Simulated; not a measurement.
Two members of one family (Series CuX(PH3)), computed with an electronic-structure code in the gas phase. Binding counts from free atoms in the multiplicity of their measured ground term, without zero-point energy. Names give formal oxidation states. A dash marks a value that wasn't run or was left out as unsound. The structures are stationary points that may keep the symmetry of their start. Remarks come from the PBE and PBE0 runs and from stability tests at other levels; not every state was tested. A HOMO above zero means that the electron is unbound at that level and held by the basis, or that self-interaction error raises the level; the energy of removing that electron tells which. HOMO above LUMO (over both spins in singlets and doublets, within one spin in higher multiplets; at PBE or PBE0), or a gap under 0.15 eV within one spin, warns that the state may not be the lowest or that an electron is smeared out.

First: Cu(PH3)(CN) (singlet, charge 0, PBE-D4/def2-SVP geometry).

```xyz
7

Cu   -0.080    0.591    0.613
P     0.130   -0.927   -0.954
H    -1.043   -1.522   -1.517
H     0.848   -2.133   -0.676
H     0.785   -0.587   -2.179
C    -0.261    1.879    1.937
N    -0.380    2.698    2.777
```

```csv
level,HOMO (eV),LUMO (eV),gap (eV),vertical IE (eV),vertical EA (eV),vertical triplet (eV),binding per atom (eV)
PBE-D4/def2-TZVP,-6.36,-2.27,4.09,9.62,–,4.56,3.57
PBE-D4/def2-TZVPD,-6.39,-2.40,3.99,–,0.11,–,3.58
r2SCAN-D4/def2-TZVP,-6.48,-2.08,4.41,9.62,–,4.44,3.46
r2SCAN-D4/def2-TZVPD,-6.50,-2.19,4.31,–,0.11,–,3.47
PBE0-D4/def2-TZVP,-7.78,-1.40,6.38,9.80,–,4.60,3.42
```

Metal–donor distances: 1 × P 2.19 Å, 1 × C 1.86 Å. Remarks: HOMO above zero (-1 doublet).

Second: Cu(PH3)(NCS) (singlet, charge 0, PBE-D4/def2-SVP geometry).

Cartesian coordinates in Å:
```
Cu 0.0667 -0.1218 -0.0815
P -0.8150 1.5235 0.9815
H -0.6051 2.8600 0.5111
H -0.4693 1.7426 2.3536
H -2.2373 1.5890 1.1256
N 0.8047 -1.5034 -0.9725
C 1.2983 -2.4284 -1.5645
S 1.9570 -3.6614 -2.3532
```

Q: Estimate the same table for the second.

A: 
| level | HOMO (eV) | LUMO (eV) | gap (eV) | vertical IE (eV) | vertical EA (eV) | vertical triplet (eV) | binding per atom (eV) |
| --- | --- | --- | --- | --- | --- | --- | --- |
| PBE-D4/def2-TZVP | -4.99 | -2.16 | 2.83 | 7.89 | – | 3.70 | 3.61 |
| PBE-D4/def2-TZVPD | -5.09 | -2.28 | 2.81 | – | 0.13 | – | 3.61 |
| r2SCAN-D4/def2-TZVP | -5.19 | -1.96 | 3.22 | 7.90 | – | 3.78 | 3.50 |
| r2SCAN-D4/def2-TZVPD | -5.26 | -2.07 | 3.19 | – | 0.11 | – | 3.50 |
| PBE0-D4/def2-TZVP | -5.95 | -1.35 | 4.60 | 7.94 | – | 4.04 | 3.45 |

Metal–donor distances: 1 × P 2.15 Å, 1 × N 1.80 Å. Remarks: HOMO above zero (-1 doublet), gap within one spin near zero at PBE or PBE0 (-1 doublet).

Wall-clock times with 7 to 8 atoms in the input: PBE-D4/def2-SVP relaxation (2 runs), 4.9 to 5.5 s each; PBE-D4/def2-TZVP single point (6 runs), 1.6 to 21 s each; PBE-D4/def2-TZVPD single point (4 runs), 2.2 to 15 s each; PBE0-D4/def2-TZVP single point (6 runs), 3.1 to 36 s each; r2SCAN-D4/def2-TZVPD single point (4 runs), 4.9 to 36 s each; r2SCAN-D4/def2-TZVP single point (6 runs), 3.5 to 95 s each. They ran on 4 threads of Arm Neoverse V1 or Arm Neoverse V2. Launch command: `dft run in.yaml --threads 4 --pin off --events-out ev --progress --plain --max-ram 3916MiB`. Each time covers all that its run computed. The hosts were shared with other jobs. The program was a development build.
